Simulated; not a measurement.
Program: an electronic-structure code.

Input file:

```yaml
accuracy: low
crystal:
  lattice:
    - [5.768998, 0.0, 0.0]
    - [0.0, 5.768998, 0.0]
    - [0.0, 0.0, 5.768998]
  atoms:
    - { symbol: O, position: [0.82847641, 0.90202041, 0.68270049] }
    - { symbol: H, position: [0.97485006, 0.96050417, 0.61568747] }
    - { symbol: H, position: [0.82166098, 0.75162902, 0.59657539] }
    - { symbol: O, position: [0.47781231, 0.5484556, 0.38460063] }
    - { symbol: H, position: [0.59654584, 0.64628841, 0.31680728] }
    - { symbol: H, position: [0.45021235, 0.42966307, 0.27051035] }
    - { symbol: O, position: [-0.02781226, 0.48545351, 0.51753023] }
    - { symbol: H, position: [0.12864343, 0.54371951, 0.49069168] }
    - { symbol: H, position: [0.00110829, 0.32458208, 0.4738498] }
    - { symbol: O, position: [0.49856054, 0.2231056, 0.75775951] }
    - { symbol: H, position: [0.63019382, 0.1271868, 0.70888485] }
    - { symbol: H, position: [0.49931732, 0.36114573, 0.64643388] }
    - { symbol: O, position: [0.79765703, 0.81427304, 0.16207348] }
    - { symbol: H, position: [0.74230461, 0.8431822, 0.00426334] }
    - { symbol: H, position: [0.95566754, 0.78391262, 0.14162868] }
    - { symbol: O, position: [0.20504887, 0.09138155, 0.42430732] }
    - { symbol: H, position: [0.25290824, -0.0578479, 0.33045544] }
    - { symbol: H, position: [0.34353818, 0.11460834, 0.5443382] }
    - { symbol: S, position: [0.2716993, 0.69315383, 0.95892032] }
    - { symbol: H, position: [0.29953431, 0.90443791, 0.85095238] }
    - { symbol: H, position: [0.06184529, 0.69357023, 0.83626233] }
basis:
  ecutwfc: 420.0
kpoints:
  mp_grid: { grid: [1, 1, 1] }
hamiltonian:
  xc: pbesol
scf:
  occupations: { method: fermi_dirac, width: 0.02 }
  lower_state_search: "off"
  max_iter: 60
md:
  timestep: 0.5
  n_steps: 25
  ensemble: nve
  temperature: 350.0
  initial_velocities: maxwell_boltzmann
  seed: 739896
  friction: 0.01
```

Command:

```bash
$ dft run input.yaml --threads 1 --pin off --max-ram 3072MiB --backend cpu --events-out ev --progress --plain --runs-dir out
```

Question: What happens when this is run?

Answer: The input was rejected before any iteration.

```
Error: invalid value for `md.friction`: only applies to ensemble: nvt_langevin or npt_langevin — drop it or switch ensemble
```

A run of the PBEsol dynamics calculation behind this (21 atoms in its input) lasted 0.01 s of wall time on one thread of Intel Xeon 6975P-C (Granite Rapids). The host was shared, so the time is rough. The program was a development build.
